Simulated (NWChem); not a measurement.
System meant: C$_{2}$H$_{4}$BNO$_{2}$; SMILES NB1OC=CO1

Here is an NWChem input.

```
start job
memory heap 200 mb stack 700 mb global 900 mb
geometry units angstroms noautoz
  N      0.000000     0.000000    -2.080729
  B      0.000000     0.000000    -0.681702
  O      0.000000    -1.139573     0.114802
  C      0.000000    -0.669890     1.401109
  C      0.000000     0.669890     1.401109
  O      0.000000     1.139573     0.114802
  H      0.000000     0.852266    -2.620115
  H      0.000000    -0.852266    -2.620115
  H      0.000000    -1.390292     2.215865
  H      0.000000     1.390292     2.215865
end
basis spherical
  * library def2-svp
end
dft
  xc b3lyp
  iterations 4
  mulliken
end
task dft energy
```

End of the output:

```
    Atom       Charge   Shell Charges
 -----------   ------   -------------------------------------------------------
    1 N    7     7.00   1.97  0.66  0.39  2.28  1.68  0.03
    2 B    5     5.23   1.96  0.47  0.19  1.49  0.63  0.49
    3 O    8     8.02   1.97  0.88  0.55  2.74  1.84  0.03
    4 C    6     5.98   1.96  0.60  0.30  1.89  1.09  0.14
    5 C    6     5.98   1.96  0.60  0.30  1.89  1.09  0.14
    6 O    8     8.02   1.97  0.88  0.55  2.74  1.84  0.03
    7 H    1     0.91   0.59  0.20  0.12
    8 H    1     0.91   0.59  0.20  0.12
    9 H    1     0.97   0.63  0.27  0.07
   10 H    1     0.97   0.63  0.27  0.07

 center of mass
 --------------
 x =   0.00000000 y =   0.00000000 z =   0.00217057

 moments of inertia (a.u.)
 ------------------
         695.232297549182           0.000000000000           0.000000000000
           0.000000000000         489.278125118598           0.000000000000
           0.000000000000           0.000000000000         205.954172430585

     Multipole analysis of the density
     ---------------------------------

     L   x y z        total         alpha         beta         nuclear
     -   - - -        -----         -----         ----         -------
     0   0 0 0     -0.000000    -22.000000    -22.000000     44.000000

     1   1 0 0     -0.000000     -0.000000     -0.000000      0.000000
     1   0 1 0      0.000000      0.000000      0.000000      0.000000
     1   0 0 1     -0.267518     -0.133759     -0.133759     -0.000000

     2   2 0 0    -26.509274    -13.254637    -13.254637      0.000000
     2   1 1 0     -0.000000     -0.000000     -0.000000      0.000000
     2   1 0 1      0.000000      0.000000      0.000000      0.000000
     2   0 2 0    -25.691110    -69.056956    -69.056956    112.422803
     2   0 1 1     -0.000000     -0.000000     -0.000000     -0.000000
     2   0 0 2    -17.421235   -151.459439   -151.459439    285.497643

 ------------------------------------------------------------------------
 dft energy failed                                                                                  0
 ------------------------------------------------------------------------
 ------------------------------------------------------------------------
  current input line :
    23: task dft energy
 ------------------------------------------------------------------------
 ------------------------------------------------------------------------
 This type of error is most commonly associated with calculations not reaching convergence criteria
 ------------------------------------------------------------------------
 For more information see the NWChem manual at https://nwchemgit.github.io

0:dft energy failed:Received an Error in Communication
```

Q: What is wrong, and how is it mended?

A: Convergence was not reached. Cause: the SCF was allowed too few iterations. This input runs:
```
start job
memory heap 200 mb stack 700 mb global 900 mb
geometry units angstroms noautoz
  N      0.000000     0.000000    -2.080729
  B      0.000000     0.000000    -0.681702
  O      0.000000    -1.139573     0.114802
  C      0.000000    -0.669890     1.401109
  C      0.000000     0.669890     1.401109
  O      0.000000     1.139573     0.114802
  H      0.000000     0.852266    -2.620115
  H      0.000000    -0.852266    -2.620115
  H      0.000000    -1.390292     2.215865
  H      0.000000     1.390292     2.215865
end
basis spherical
  * library def2-svp
end
dft
  xc b3lyp
  iterations 150
  mulliken
end
task dft energy
```
It converges to -308.55448 Ha (B3LYP/def2-SVP).
